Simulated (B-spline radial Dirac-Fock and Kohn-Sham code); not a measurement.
# Compton profile of At⁷⁰⁺

System: At⁷⁰⁺, [Ne] 3s2 3p3.

Input of the calculation (task.json; shells as n, l, electrons):

```json
{"items": [{
  "Z": 85,
  "q": 70,
  "cfg": [[1, 0, 2], [2, 0, 2], [2, 1, 6], [3, 0, 2], [3, 1, 3]],
  "A": 210,
  "rrms": 5.5391,
  "do": ["scatter"],
  "s": [0.0, 0.06, 0.07, 0.09, 0.11, 0.13, 0.16, 0.2, 0.24, 0.3, 0.37, 0.46, 0.56, 0.69, 0.85, 1.05, 1.29, 1.59, 1.96, 2.42, 2.98, 3.67, 4.52],
  "pz": [0, 0.1, 0.13, 0.18, 0.24, 0.32, 0.42, 0.56, 0.75, 1.0, 1.3, 1.8, 2.4, 3.1, 4.2, 5.6, 7.4, 9.9, 13.0, 18.0, 24.0],
  "hv_scatter": [2000, 8047.8, 17479.3, 30000, 50000, 200000, 500000, 1000000]
}]}
```

Launch: `python xray_run.py task.json out`

Model: the impulse approximation on relativistic Hartree-Fock (Dirac-Fock) wave functions, averaged over the configuration. Program: a B-spline atomic structure program. pz is in atomic units of momentum; subshell profiles are per electron, for a selection of subshells; open shells are spread over both j values by their weights.

```
  pz  J total  J 2s1/2  J 2p1/2  J 2p3/2  J 3p3/2
   0   0.3956   0.0294   0.0143   0.0164   0.0372
0.75   0.3944   0.0293   0.0143   0.0164   0.0372
   1   0.3934   0.0293   0.0143   0.0164   0.0372
 1.3   0.3919   0.0292   0.0143   0.0164   0.0371
 1.8   0.3884   0.0290   0.0143   0.0164   0.0371
 2.4   0.3830   0.0288   0.0143   0.0164   0.0371
 3.1   0.3749   0.0284   0.0143   0.0164   0.0369
 4.2   0.3588   0.0276   0.0143   0.0164   0.0363
 5.6   0.3337   0.0263   0.0142   0.0163   0.0347
 7.4   0.2971   0.0242   0.0142   0.0162   0.0311
 9.9   0.2462   0.0208   0.0140   0.0159   0.0238
  13   0.1933   0.0163   0.0136   0.0152   0.0141
  18   0.1378  0.00977   0.0123   0.0133  0.00452
  24  0.09816  0.00454   0.0101   0.0102  0.00206
```

J(0) = 0.3956. The 3s1/2 subshell gives the largest part, 30 %.

Mean momentum ⟨p⟩ by subshell (a.u.): 1s1/2 96.3, 2s1/2 34.9, 2p1/2 45.3, 2p3/2 38.2, 3s1/2 19.2, 3p1/2 22.6, 3p3/2 20.6.
